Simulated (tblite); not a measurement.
C₆H₁₁FOSi.
Atom-mapped SMILES: `[CH2:1]=[CH:2][C:3](=[O:4])[Si@@H:5]([F:6])[CH2:7][CH2:8][CH3:9]` (hydrogens: H10, H11 on C1; H12 on C2; H13 on Si5; H14, H15 on C7; H16, H17 on C8; H18, H19, H20 on C9)

A start from a force field or distance geometry was refined with tblite 0.8.0, GFN2-xTB geometry optimisation, gas phase. Values at the start:

| coordinate | start |
| --- | --- |
| C1–H10 | 1.068 Å |
| C1–H11 | 1.090 Å |
| C2–C3 | 1.461 Å |
| C2–H12 | 1.092 Å |
| C3=O4 | 1.279 Å |
| C3–Si5 | 1.851 Å |
| Si5–F6 | 1.704 Å |
| Si5–C7 | 1.880 Å |
| Si5–H13 | 1.450 Å |
| C7–C8 | 1.504 Å |
| C7–H14 | 1.120 Å |
| C7–H15 | 1.101 Å |
| C8–C9 | 1.507 Å |
| C8–H16 | 1.099 Å |
| C8–H17 | 1.125 Å |
| C9–H18 | 1.097 Å |
| C1–C2–C3 | 115.9° |
| C2–C3–O4 | 117.2° |
| C2–C3–Si5 | 122.0° |
| C3–Si5–C7 | 108.1° |
| O4–C3–Si5 | 120.7° |
| Si5–C7–C8 | 105.7° |
| F6–Si5–C7 | 107.8° |
| C7–C8–C9 | 111.7° |

Problem. How do these coordinates change at the GFN2-xTB level?

Solution. 
| coordinate | GFN2-xTB (Å or °) | change |
| --- | --- | --- |
| Si5–F6 | 1.626 | -0.078 |
| C3–Si5 | 1.923 | +0.072 |
| C3=O4 | 1.218 | -0.061 |
| C8–H17 | 1.092 | -0.033 |
| C7–C8 | 1.531 | +0.027 |
| C7–H14 | 1.094 | -0.026 |
| C2–C3 | 1.479 | +0.018 |
| Si5–C7 | 1.896 | +0.016 |
| C8–C9 | 1.522 | +0.015 |
| C2–H12 | 1.080 | -0.012 |
| C1–H11 | 1.079 | -0.011 |
| C9–H18 | 1.087 | -0.010 |
| C7–H15 | 1.091 | -0.010 |
| C1–H10 | 1.077 | +0.009 |
| Si5–H13 | 1.457 | +0.007 |
| C8–H16 | 1.093 | -0.006 |
| Si5–C7–C8 | 114.8 | +9.1 |
| C1–C2–C3 | 121.6 | +5.7 |
| C2–C3–O4 | 121.7 | +4.5 |
| C2–C3–Si5 | 118.3 | -3.7 |
| C3–Si5–C7 | 109.8 | +1.7 |
| C7–C8–C9 | 112.7 | +1.0 |
| O4–C3–Si5 | 120.0 | -0.7 |
| F6–Si5–C7 | 108.5 | +0.7 |

The energy falls by 89.6 kJ/mol over 256 L-BFGS steps, the largest force on an atom goes from 4.05 to 0.009 eV/Å, and the atoms move by 1.225 Å rms after alignment. The bond that changes most is Si5–F6 (fluorine-bound silicon to silicon-bound fluorine), which shortens by 0.078 Å. Bonds longer at the end by more than 0.005 Å: 7 of 19; shorter: 11. Among the dihedrals that turn most is O4–C3–Si5–F6, from -62° to -168°. Rotational constants go from 3181, 716.4, 684.6 to 3066, 654.4, 584.4 MHz.

The run took 3.8 s wall on Arm Neoverse N1, one thread (shared host).

Its lowest GFN2-xTB frequency is 8 cm⁻¹, too small to tell a flat minimum from a shallow saddle. One conformer, not necessarily the lowest.

The numbers are calculated, not measured.
